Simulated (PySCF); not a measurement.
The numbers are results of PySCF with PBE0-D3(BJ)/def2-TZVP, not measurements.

```python
import json, numpy as np
from pyscf import gto, dft
from fastk import lowrank_exchange
atoms = """
Ga     0.000059    -0.000269     0.000667
H     -1.331130    -0.829567     0.006793
H      1.383971    -0.737151    -0.007478
H     -0.052901     1.566988     0.000017
"""
def scf(charge, spin, dm0=None):
    mol = gto.M(atom=atoms, basis='def2-tzvp', ecp={}, charge=charge, spin=spin, verbose=4, max_memory=5040)
    mf = dft.KS(mol, xc='pbe0').density_fit(auxbasis="def2-universal-jkfit")
    mf.disp = 'd3bj'
    mf.grids.level = 3
    mf.conv_tol = 1e-8
    mf.max_cycle = 60
    mf.kernel(dm0)
    if not mf.converged:
        mf = mf.newton().run(mf.mo_coeff, mf.mo_occ).undo_soscf()
    return mf
mf = scf(0, 0)
lowrank_exchange(mf)  # same exchange matrices as the stock routine, built faster for response steps
e, occ = np.ravel(mf.mo_energy), np.ravel(mf.mo_occ)
ev = 27.211386245988
occupied, empty = np.sort(e[occ > 0]) * ev, np.sort(e[occ == 0]) * ev
print("highest occupied levels (eV):", np.round(occupied[-6:], 3))
print("lowest empty levels (eV):", np.round(empty[:6], 3))
res = dict(converged=bool(mf.converged), energy=mf.e_tot, dispersion=float(mf.get_dispersion()) if mf.do_disp() else 0.0, nlc=bool(mf.do_nlc()), nao=mf.mol.nao, cycles=mf.cycles,
           occupied=occupied[-8:].tolist(), empty=empty[:8].tolist(), dipole=mf.dip_moment().tolist(), s2=float(mf.spin_square()[0]),
           mulliken=mf.mulliken_pop(verbose=3)[1].tolist(), meta_lowdin=mf.mulliken_meta(verbose=3)[1].tolist())
mf.grids = dft.gen_grid.Grids(mf.mol).set(level=1).build()  # coarser grid for the response steps
dm = mf.make_rdm1()
res["vertical"] = []
for charge, spin in [(1, 1)]:
    ion = scf(charge, spin, np.array([dm / 2, dm / 2]) if dm.ndim == 2 else dm.sum(0))
    res["vertical"].append(dict(charge=charge, spin=spin, energy=ion.e_tot, converged=bool(ion.converged), s2=float(ion.spin_square()[0]), homo=float(np.ravel(ion.mo_energy)[np.ravel(ion.mo_occ) > 0].max() * ev)))
json.dump(res, open("result.json", "w"))
```

Output (fastk is a local helper that only speeds up exchange builds; the second block of atomic charges is the meta-Löwdin one):

```
nuclear repulsion = 31.9677910335395
number of shells = 28
number of NR pGTOs = 124
number of NR cGTOs = 66
basis = def2-tzvp
ecp = {}

******** <class 'pyscf.df.df_jk.DFRKS'> ********
method = DFRKS
initial guess = minao
damping factor = 0
level_shift factor = 0
DIIS = <class 'pyscf.scf.diis.CDIIS'>
diis_start_cycle = 1
diis_space = 8
diis_damp = 0
SCF conv_tol = 1e-08
SCF conv_tol_grad = None
SCF max_cycles = 60
direct_scf = False
XC library pyscf.dft.libxc version 7.1.2
    S. Lehtola, C. Steigemann, M. J. T. Oliveira, and M. A. L. Marques,  SoftwareX 7, 1–5 (2018)
XC functionals = pbe0
    C. Adamo and V. Barone,  J. Chem. Phys. 110, 6158 (1999)
    M. Ernzerhof and G. E. Scuseria,  J. Chem. Phys. 110, 5029 (1999)
radial grids:
    Treutler-Ahlrichs [JCP 102, 346 (1995); DOI:10.1063/1.469408] (M4) radial grids

becke partition: Becke, JCP 88, 2547 (1988); DOI:10.1063/1.454033
grids dens level: 3
symmetrized grids: False
small_rho_cutoff = 0
Initial guess from minao.
tot grids = 50328
******** <class 'pyscf.df.df.DF'> ********
auxbasis = def2-universal-jkfit
Calc dispersion correction with DFTD3.
Parameters: xc=pbe0, version=d3bj, atm=False
init E= -1925.67944630797
  HOMO = -0.316390173557116  LUMO = -0.0824177636673618  gap/eV = 6.36671
cycle= 1 E= -1926.32335612907  delta_E= -0.644  |g|= 0.687  |ddm|= 1.39
  HOMO = -0.322603726203857  LUMO = -0.0841411278170119  gap/eV = 6.48890
cycle= 2 E= -1926.29977560108  delta_E= 0.0236  |g|=  0.9  |ddm|= 0.648
  HOMO = -0.312094950117688  LUMO = -0.0666220789221583  gap/eV = 6.67966
cycle= 3 E= -1926.3613904996  delta_E= -0.0616  |g|= 0.00888  |ddm|= 0.365
  HOMO = -0.315757721770389  LUMO = -0.0665624208282054  gap/eV = 6.78095
cycle= 4 E= -1926.36142286452  delta_E= -3.24e-05  |g|= 0.0035  |ddm|= 0.0163
  HOMO = -0.315892157175891  LUMO = -0.0670299473831077  gap/eV = 6.77189
cycle= 5 E= -1926.36142555341  delta_E= -2.69e-06  |g|= 0.000582  |ddm|= 0.00412
  HOMO = -0.315742932425515  LUMO = -0.0669177552885785  gap/eV = 6.77088
cycle= 6 E= -1926.36142560402  delta_E= -5.06e-08  |g|= 1.6e-05  |ddm|= 0.000493
  HOMO = -0.315747232990815  LUMO = -0.0669209418134775  gap/eV = 6.77091
cycle= 7 E= -1926.36142560408  delta_E= -5.78e-11  |g|= 8.17e-07  |ddm|= 2.99e-05
  HOMO = -0.315747506126147  LUMO = -0.0669210858873477  gap/eV = 6.77091
Extra cycle  E= -1926.36142560408  delta_E= -3.41e-12  |g|= 8.64e-07  |ddm|= 1.33e-06
converged SCF energy = -1926.36142560408
highest occupied levels (eV): [-23.27  -23.091 -23.091 -12.738  -8.594  -8.592]
lowest empty levels (eV): [-1.821  1.211  2.03   2.033  4.242  4.872]
Calc dispersion correction with DFTD3.
Parameters: xc=pbe0, version=d3bj, atm=False
Dipole moment(X, Y, Z, Debye):  0.00059, -0.00153,  0.00309
 ** Mulliken atomic charges  **
charge of    0Ga =      0.24395
charge of    1H =     -0.08131
charge of    2H =     -0.08127
charge of    3H =     -0.08137
 ** Mulliken atomic charges  **
charge of    0Ga =      0.22005
charge of    1H =     -0.07331
charge of    2H =     -0.07334
charge of    3H =     -0.07340
tot grids = 14832

nuclear repulsion = 31.9677910335395
number of shells = 28
number of NR pGTOs = 124
number of NR cGTOs = 66
basis = def2-tzvp
ecp = {}

******** <class 'pyscf.df.df_jk.DFUKS'> ********
method = DFUKS
initial guess = minao
damping factor = 0
level_shift factor = 0
DIIS = <class 'pyscf.scf.diis.CDIIS'>
diis_start_cycle = 1
diis_space = 8
diis_damp = 0
SCF conv_tol = 1e-08
SCF conv_tol_grad = None
SCF max_cycles = 60
direct_scf = False
number electrons alpha = 17  beta = 16
XC library pyscf.dft.libxc version 7.1.2
    S. Lehtola, C. Steigemann, M. J. T. Oliveira, and M. A. L. Marques,  SoftwareX 7, 1–5 (2018)
XC functionals = pbe0
    C. Adamo and V. Barone,  J. Chem. Phys. 110, 6158 (1999)
    M. Ernzerhof and G. E. Scuseria,  J. Chem. Phys. 110, 5029 (1999)
radial grids:
    Treutler-Ahlrichs [JCP 102, 346 (1995); DOI:10.1063/1.469408] (M4) radial grids

becke partition: Becke, JCP 88, 2547 (1988); DOI:10.1063/1.454033
grids dens level: 3
symmetrized grids: False
small_rho_cutoff = 0
tot grids = 50328
******** <class 'pyscf.df.df.DF'> ********
auxbasis = def2-universal-jkfit
Calc dispersion correction with DFTD3.
Parameters: xc=pbe0, version=d3bj, atm=False
init E= -1926.36142560408
  alpha nocc = 17  HOMO = -0.315747393102746  LUMO = -0.0669210177747432

WARN: beta  nocc = 16  HOMO -0.315832967718079 >= LUMO -0.315747393102746

WARN: HOMO -0.315747393102746 >= LUMO -0.315747393102746

cycle= 1 E= -1925.9237523796  delta_E= 0.438  |g|= 0.155  |ddm|= 0.377
  alpha nocc = 17  HOMO = -0.601251396290843  LUMO = -0.328832730320121
  beta  nocc = 16  HOMO = -0.579064809610041  LUMO = -0.553864386299711
  HOMO = -0.57906480961  LUMO = -0.5538643863  gap/eV = 0.68574
cycle= 2 E= -1925.944626732  delta_E= -0.0209  |g|= 0.124  |ddm|= 0.348
  alpha nocc = 17  HOMO = -0.600023609603908  LUMO = -0.309137048322101
  beta  nocc = 16  HOMO = -0.572520029188537  LUMO = -0.517850445390162
  HOMO = -0.572520029189  LUMO = -0.51785044539  gap/eV = 1.48764
cycle= 3 E= -1925.95145209796  delta_E= -0.00683  |g|= 0.046  |ddm|= 0.11
  alpha nocc = 17  HOMO = -0.591709672418006  LUMO = -0.303046263012611
  beta  nocc = 16  HOMO = -0.563750774210867  LUMO = -0.502652850228618
  HOMO = -0.563750774211  LUMO = -0.502652850229  gap/eV = 1.66256
cycle= 4 E= -1925.95188136301  delta_E= -0.000429  |g|= 0.0121  |ddm|= 0.0269
  alpha nocc = 17  HOMO = -0.58752057998886  LUMO = -0.302998556943249
  beta  nocc = 16  HOMO = -0.560348731039904  LUMO = -0.500442286307419
  HOMO = -0.56034873104  LUMO = -0.500442286307  gap/eV = 1.63014
cycle= 5 E= -1925.95201303217  delta_E= -0.000132  |g|= 0.00412  |ddm|= 0.0147
  alpha nocc = 17  HOMO = -0.588221220288434  LUMO = -0.303985934838991
  beta  nocc = 16  HOMO = -0.561193919149826  LUMO = -0.499408936007572
  HOMO = -0.56119391915  LUMO = -0.499408936008  gap/eV = 1.68126
cycle= 6 E= -1925.95203689267  delta_E= -2.39e-05  |g|= 0.00127  |ddm|= 0.00902
  alpha nocc = 17  HOMO = -0.588014707496387  LUMO = -0.304007612140944
  beta  nocc = 16  HOMO = -0.56116688657617  LUMO = -0.499260921516049
  HOMO = -0.561166886576  LUMO = -0.499260921516  gap/eV = 1.68455
cycle= 7 E= -1925.95203887818  delta_E= -1.99e-06  |g|= 0.000353  |ddm|= 0.00234
  alpha nocc = 17  HOMO = -0.587960527255077  LUMO = -0.304044330699051
  beta  nocc = 16  HOMO = -0.561173621533361  LUMO = -0.499261776032913
  HOMO = -0.561173621533  LUMO = -0.499261776033  gap/eV = 1.68471
cycle= 8 E= -1925.95203954503  delta_E= -6.67e-07  |g|= 0.000269  |ddm|= 0.00136
  alpha nocc = 17  HOMO = -0.587930674114113  LUMO = -0.304025530998014
  beta  nocc = 16  HOMO = -0.561168250563072  LUMO = -0.499245106576381
  HOMO = -0.561168250563  LUMO = -0.499245106576  gap/eV = 1.68501
cycle= 9 E= -1925.95204039151  delta_E= -8.46e-07  |g|= 0.000243  |ddm|= 0.00199
  alpha nocc = 17  HOMO = -0.587951080029131  LUMO = -0.30402707153431
  beta  nocc = 16  HOMO = -0.561182238291475  LUMO = -0.499232562593217
  HOMO = -0.561182238291  LUMO = -0.499232562593  gap/eV = 1.68574
cycle= 10 E= -1925.95204200331  delta_E= -1.61e-06  |g|= 0.000167  |ddm|= 0.00462
  alpha nocc = 17  HOMO = -0.587984837117108  LUMO = -0.304025247067004
  beta  nocc = 16  HOMO = -0.561185736017756  LUMO = -0.499226016258802
  HOMO = -0.561185736018  LUMO = -0.499226016259  gap/eV = 1.68601
cycle= 11 E= -1925.95204335123  delta_E= -1.35e-06  |g|= 0.000176  |ddm|= 0.00596
  alpha nocc = 17  HOMO = -0.587989268220678  LUMO = -0.304024584403479
  beta  nocc = 16  HOMO = -0.561195645545938  LUMO = -0.499211762130517
  HOMO = -0.561195645546  LUMO = -0.499211762131  gap/eV = 1.68667
cycle= 12 E= -1925.95204389519  delta_E= -5.44e-07  |g|= 6.44e-05  |ddm|= 0.00544
  alpha nocc = 17  HOMO = -0.588034383188423  LUMO = -0.304028384730446
  beta  nocc = 16  HOMO = -0.561183375301416  LUMO = -0.499235847153442
  HOMO = -0.561183375301  LUMO = -0.499235847153  gap/eV = 1.68568
cycle= 13 E= -1925.9520439161  delta_E= -2.09e-08  |g|= 4.02e-05  |ddm|= 0.000629
  alpha nocc = 17  HOMO = -0.58802010028465  LUMO = -0.304029417359023
  beta  nocc = 16  HOMO = -0.561179908695208  LUMO = -0.499232851173986
  HOMO = -0.561179908695  LUMO = -0.499232851174  gap/eV = 1.68567
cycle= 14 E= -1925.95204392729  delta_E= -1.12e-08  |g|= 4.74e-06  |ddm|= 0.00083
  alpha nocc = 17  HOMO = -0.588022052297489  LUMO = -0.304029414477984
  beta  nocc = 16  HOMO = -0.561179913528559  LUMO = -0.499232489750842
  HOMO = -0.561179913529  LUMO = -0.499232489751  gap/eV = 1.68568
cycle= 15 E= -1925.95204392743  delta_E= -1.46e-10  |g|= 4.74e-07  |ddm|= 0.000103
  alpha nocc = 17  HOMO = -0.588022091382442  LUMO = -0.304029475834591
  beta  nocc = 16  HOMO = -0.56118004010578  LUMO = -0.499232362428595
  HOMO = -0.561180040106  LUMO = -0.499232362429  gap/eV = 1.68568
Extra cycle  E= -1925.95204392743  delta_E= 5e-12  |g|= 3.09e-07  |ddm|= 6.99e-07
converged SCF energy = -1925.95204392743  <S^2> = 0.76041954  2S+1 = 2.0103925
```

Cost: about 10 core-seconds (a rough figure).
